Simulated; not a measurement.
cadmium atom (Cd), singlet (core potentials on Cd).

Input for the program:
Input:
```yaml
crystal:
  periodic: [false, false, false]
  atoms:
    - {symbol: Cd, position_ang: [0.00000000, 0.00000000, 0.00000000]}
basis:
  gaussian:
    orbitals: def2-SVPD
hamiltonian:
  xc: cam_b3lyp
```

Problem. What does this run give for the number of basis functions, total energy?

Solution. 
number of basis functions: 34
total energy: -167.7098 Eh
